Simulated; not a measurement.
Q: These are the eigenvalues of the occupied orbitals of an atom or ion with whole-number occupations (hartree). All-electron calculation, Dirac Kohn-Sham, BLYP, spin-unpolarised, spherical densities, finite nucleus; Fermi nuclear charge, rms radius of each element as measured or else 0.836 A^(1/3) + 0.57 fm. Program: a radial shooting solver on a logarithmic mesh with Libxc functionals.

orbital  eigenvalue
1s1/2     -7566.964
2s1/2     -1558.297
2p1/2     -1523.739
2p3/2     -1058.824
3s1/2     -420.2968
3p1/2     -402.2665
3p3/2     -289.3347
3d3/2     -260.0106
3d5/2     -241.4174
4s1/2     -121.8012
4p1/2     -112.7117
4p3/2     -80.25179
4d3/2     -65.90045
4d5/2     -60.82291
4f5/2     -42.02808
4f7/2     -40.52095
5s1/2     -32.57430
5p1/2     -28.41306
5p3/2     -18.93259
5d3/2     -12.81813
5d5/2     -11.50318
6s1/2      -6.42971
6p1/2      -4.86283
5f5/2      -4.22714
5f7/2      -3.93538
6p3/2      -2.74925
6d3/2      -0.91304
6d5/2      -0.73035
7s1/2      -0.67852
7p1/2      -0.32368
7p3/2      -0.12601

Which element is it, and in what charge state? The configuration may be excited. Open shells, if any, fill j = l - 1/2 first.

A: Z = 115, moscovium, charge 0: Mc in [Rn] 5f14 6d10 7s1 7p4. The list shows which subshells hold electrons but not how many an open one holds; the 1s level, -7567 hartree, gives Z - s = 123.0 by -(Z - s)^2/2, which with screening and relativity narrows Z to a few neighbours, and the depths of the outer levels then fix element, charge and occupations together.

Run time: the run behind this took 0.21 s (wall time) on one thread of Arm Neoverse V2. The host was shared, so the time is rough.
